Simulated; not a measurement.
A set of 12 reactions (group exchange), with CCSD(T)/CBS values in kJ/mol:

```json
{"reaction": "`S[SiH2][SiH2][GeH3]` + `C=NCF` → `C=N[CH](F)[GeH3]` + `[SiH3][SiH2]S`", "ΔE": "69.0"}
{"reaction": "`N=C(Cl)C=O` + `BF` → `O=CBF` + `N=CCl`", "ΔE": "13.5"}
{"reaction": "`B[SiH](F)Cl` + `F/C=C(\\F)Br` → `B[SiH](F)Br` + `F/C=C(\\F)Cl`", "ΔE": "7.7"}
{"reaction": "`[BH2][GeH2][CH3]` + `N=C(CN)CF` → `[BH2][GeH]([CH3])[NH2]` + `CC(=N)CF`", "ΔE": "-77.6"}
{"reaction": "`B[SiH](N)F` + `N[SiH3]` → `B[SiH](F)[SiH2]N` + NH₃", "ΔE": "75.1"}
{"reaction": "`[CH3][SnH2][SeH]` + `BC=C` → `C=CB[SeH]` + `[CH3][SnH3]`", "ΔE": "-5.0"}
{"reaction": "`[AlH2][InH][Cl]` + `NC[SiH3]` → `NC[SiH2][AlH2]` + `[Cl][InH2]`", "ΔE": "55.9"}
{"reaction": "`C[N]=[Mo](=[O])([OH])[F]` + `Cc1ccc(N(C)C)cc1` → `C[N]=[Mo](=[O])([OH])[N](C)C` + `Cc1ccc(F)cc1`", "ΔE": "78.2"}
{"reaction": "`CC[NH][AlH2]` + `C1C[SiH2]1` → `[AlH2][CH]1C[SiH2]1` + `CCN`", "ΔE": "71.2"}
{"reaction": "`CC[Si]OC` + `[AlH2][SiH2]O[SiH3]` → `C[SiH]([AlH2])O[SiH3]` + `CO[Si]C`", "ΔE": "-57.9"}
{"reaction": "`F[Si](F)(Cl)O[SiH3]` + CH₄ → `C[Si](F)(F)Cl` + `O[SiH3]`", "ΔE": "121.8"}
{"reaction": "`B[SiH](Cl)Br` + `CO/C=C/F` → `B[SiH](F)Br` + `CO/C=C/Cl`", "ΔE": "-62.5"}
```

Gas-phase electronic energies from the program, PBE0-D4/def2-TZVP geometries. CCSD(T)/CBS is the MP2 limit (def2-TZVPP, def2-QZVPP) plus CCSD(T) − MP2 in def2-TZVPP, frozen cores. This one scheme is used for every species. Double bonds are as drawn, so ΔE can hold a change between cis and trans. DFT in def2-TZVPP. B3LYP here is the variant with VWN-RPA as its local correlation; programs differ in this. def2 core potentials past Kr. For Br, Ge, In, Mo, Se, Sn outer-core shells are correlated without core-valence functions, which leaves a few kJ/mol of doubt a bond. Scalar relativity is left out up to krypton. One conformer a species, not always the lowest. Close contacts that the SMILES don't draw, and that count in the energies: Br···B 2.66 Å in `B[SiH](F)Br`; Br···B 2.50 Å in `B[SiH](Cl)Br`.

Task: Give the mean, mean absolute and largest difference (level minus CCSD(T)/CBS, kJ/mol) for: PBE-D4, r2SCAN-D4, PBE0-D4, B3LYP-D4, ωB97M-V, PBE, B3LYP, HF/def2-TZVPP, SCS-MP2/def2-TZVPP, CCSD/def2-TZVPP, CCSD(T)/def2-TZVPP, HF/def2-QZVPP, MP2/def2-QZVPP, HF/CBS(def2). (Estimate.)

Result: Computed: 
```tsv
level	mean	mean absolute	largest
PBE-D4	-3.5	10.3	-23.9
r2SCAN-D4	-0.9	5.8	-11.0
PBE0-D4	-1.4	7.8	-15.7
B3LYP-D4	1.3	2.6	6.2
ωB97M-V	0.8	3.6	8.2
PBE	-3.7	9.4	-20.5
B3LYP	1.0	2.5	8.2
HF/def2-TZVPP	6.9	9.6	22.8
SCS-MP2/def2-TZVPP	1.8	4.9	12.1
CCSD/def2-TZVPP	0.5	3.1	-8.0
CCSD(T)/def2-TZVPP	-0.6	2.6	-11.3
HF/def2-QZVPP	7.1	10.4	23.7
MP2/def2-QZVPP	1.1	3.4	8.7
HF/CBS(def2)	7.1	10.5	23.8
```

The largest T1 diagnostic in the set is 0.022, for `C[N]=[Mo](=[O])([OH])[F]` (customary mark 0.02).

CCSD(T)/CBS is a level of theory with its own doubt, and the functionals carry their triple-zeta basis error, so these figures describe this set and don't rank the functionals.

Wall-clock times of runs on species here (4 to 23 atoms): PBE-D4/def2-TZVPP single point (47 runs), 0.3 to 5.5 s each on 2 to 8 threads, plus one NVIDIA H100 GPU for 3 of the runs; B3LYP-D4/def2-TZVPP single point (47 runs), 0.4 to 8 s each on 2 to 8 threads, plus one NVIDIA H100 GPU for 3 of the runs; B97M-V/def2-TZVPP single point (37 runs), 1 to 17 s each on 2 to 8 threads, plus one NVIDIA H100 GPU for 3 of the runs; CCSD(T)/def2-QZVPP single point (5 runs), 4.8 to 49 s each on 2 to 4 threads; PBE0-D4/def2-TZVP relaxation (47 runs), 0.85 s to 1.9 min each on 2 to 8 threads, plus one NVIDIA H100 GPU for 3 of the runs; PBE0-D4/def2-TZVP vibrational analysis (35 runs), 1.7 s to 3.7 min each on 2 to 8 threads, plus one NVIDIA H100 GPU for one of the runs. They ran on various AMD EPYC, Arm Neoverse and Intel Xeon processors (where recorded). Some hosts and some GPUs were shared with other jobs. The program was a development build.
